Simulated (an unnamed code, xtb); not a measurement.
One start relaxed at several levels (xtb for GFN2-xTB, else the unnamed code in def2-TZVP; the unnamed code runs restricted): GeF2(CH3)2, start shape: trigonal monopyramidal, C at the apex.

```xyz
11

Ge    -0.2187    -1.0206    -0.1215
C      0.3937     0.2776     1.2449
H      0.5604    -0.2399     2.1897
H      1.3240     0.7406     0.9159
H     -0.3659     1.0472     1.3820
C     -0.3233     0.4374    -1.4598
H     -0.0250     1.3782    -0.9971
H      0.3437     0.2153    -2.2928
H     -1.3462     0.5219    -1.8267
F     -1.6432    -1.4119     0.8887
F      1.3003    -1.9460     0.0768
```
Charge 0, spin multiplicity 1.

The start has about Cs symmetry, which a relaxation tends to keep; saddle points are then followed down their imaginary modes, and whether a run stops on one can hang on numerical noise. Bonds are judged by distance (1.2 times the sum of covalent radii, 1.32 for bridging hydrogen, 1.5 where pieces are held stiffly; atoms across a flat four-ring of two O, N, S or halogen bridges, and doubly bridged s-block atoms, are not joined).

```tsv
level	first stationary point	lowering from it (kcal/mol)	final structure	point group	C–Ge bonds (Å)	F–Ge bonds (Å)	C–H bonds (Å)	lowest mode (cm⁻¹)	rough cost (core-s, shared machine)
GFN2-xTB	first-order saddle, 59i cm⁻¹	0.2	same bonds, four-coordinate with largest angles of 129° and 106°	C2v	1.982	1.760	1.085 to 1.087	54	-
PBE	first-order saddle, 91i cm⁻¹	0.5	same bonds, four-coordinate with largest angles of 122° and 107°	C2v	1.945	1.762	1.097	87	800
PBE0	first-order saddle, 96i cm⁻¹	0.6	same bonds, four-coordinate with largest angles of 121° and 108°	C2v	1.927	1.737	1.090 to 1.091	95	1000
```
